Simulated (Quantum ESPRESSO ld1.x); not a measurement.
Results of a calculation; reference values are marked as such.
Pa49+, 42 electrons, occupied as [Kr] 4d6. Level of theory: scalar-relativistic Kohn-Sham, LDA (Slater exchange, VWN5 correlation), spin-polarised, spherical densities, point nucleus; open shells are filled with parallel spins first (ld1.x of Quantum ESPRESSO 7.5).

Radial electron density D(r) = 4 pi r^2 rho(r):

```
   r/bohr * D(r) (the largest magnitude, 177, reaches the edge; | marks zero)
 0.001611 |           *
 0.001816 |             *
 0.002048 |               *
 0.002309 |                 *
 0.002604 |                   *
 0.002936 |                      *
  0.00331 |                        *
 0.003732 |                           *
 0.004208 |                              *
 0.004744 |                                *
 0.005306 |                                   *
 0.005983 |                                     *
 0.006746 |                                      *
 0.007606 |                                       *
 0.008575 |                                        *
 0.009669 |                                        *
   0.0109 |                                       *
  0.01229 |                                      *
  0.01386 |                                    *
  0.01563 |                                   *
  0.01762 |                                   *
  0.01986 |                                   *
   0.0224 |                                     *
  0.02505 |                                        *
  0.02824 |                                            *
  0.03185 |                                                *
  0.03591 |                                                    *
  0.04048 |                                                      *
  0.04565 |                                                      *
  0.05146 |                                                    *
  0.05803 |                                                *
  0.06542 |                                            *
  0.07377 |                                          *
  0.08317 |                                          *
  0.09377 |                                             *
   0.1057 |                                                *
   0.1183 |                                                  *
   0.1333 |                                               *
   0.1503 |                                         *
   0.1695 |                                *
   0.1911 |                        *
   0.2155 |                    *
    0.243 |                   *
   0.2739 |                    *
   0.3089 |                    *
   0.3482 |                *
   0.3926 |           *
   0.4427 |      *
   0.4952 |   *
   0.5583 |*
   0.6295 *
   0.7097 *
   0.8002 *
   0.9023 *
    1.017 *
```

D(r) has 4 maxima, at r = 0.00878, 0.0428, 0.117, 0.285 bohr, and minima at 0.0175, 0.0768, 0.233 bohr, inside which lie 1.83, 10.91, 29.24 electrons.

Timing: the calculation behind this took 0.82 s (wall time) on one thread (processor not recorded).
